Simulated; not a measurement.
Input:

Input:
```yaml
crystal:
  periodic: [false, false, false]
  atoms:
    - {symbol: Ag, position_ang: [-0.00000000, -0.00000000, -0.31682699]}
    - {symbol: F, position_ang: [0.00000000, 0.00000000, 1.65454095]}
basis:
  gaussian:
    orbitals: def2-TZVPD
hamiltonian:
  xc: {name: PBE-QIDH}
total_charge: 1
magnetization: {spin_polarized: true, initial_magnetization: 1}
correlation: {electrons: outside_noble_gas}
```

Predict the final energy.

-246.16581 Eh (PBE-QIDH/def2-TZVPD). The basis has 80 functions.

The spin state was set by rule; other spins were not relaxed.
